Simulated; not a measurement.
The gradient vanishes at this geometry of WH5 (point group C4v).

```xyz
6

W      0.0000     0.0000     0.2525
H      0.0000     0.0000     1.9896
H      1.4784     0.0000    -0.5605
H      0.0000     1.4784    -0.5605
H     -1.4784     0.0000    -0.5605
H      0.0000    -1.4784    -0.5605
```
Charge 0, spin multiplicity 2.

### Question
A frequency calculation with CAM-B3LYP/def2-TZVP with def2 ECPs, unrestricted follows. What does it show?

### Answer
Saddle of order 2, 194i, 194i cm⁻¹. Vibrational wavenumbers (cm⁻¹): 194i, 194i, 805, 822, 822, 893, 965, 1958, 2002, 2049, 2049, 2085. The lowest imaginary mode moves mainly H4, H6. Stepping along it and relaxing lowers the energy by 0.90 kcal/mol: the bonds are kept, in a shape that is five-coordinate with largest angles of 124° and 122° (that point against this one: sorted bond angles differing by up to 28°), and the point group is then C2v (minimum). At the final point <S²> = 0.76. Spin–orbit coupling is left out, which matters for heavy atoms. The multiplicity was held at 2; other spin states were not compared, and one may lie lower.
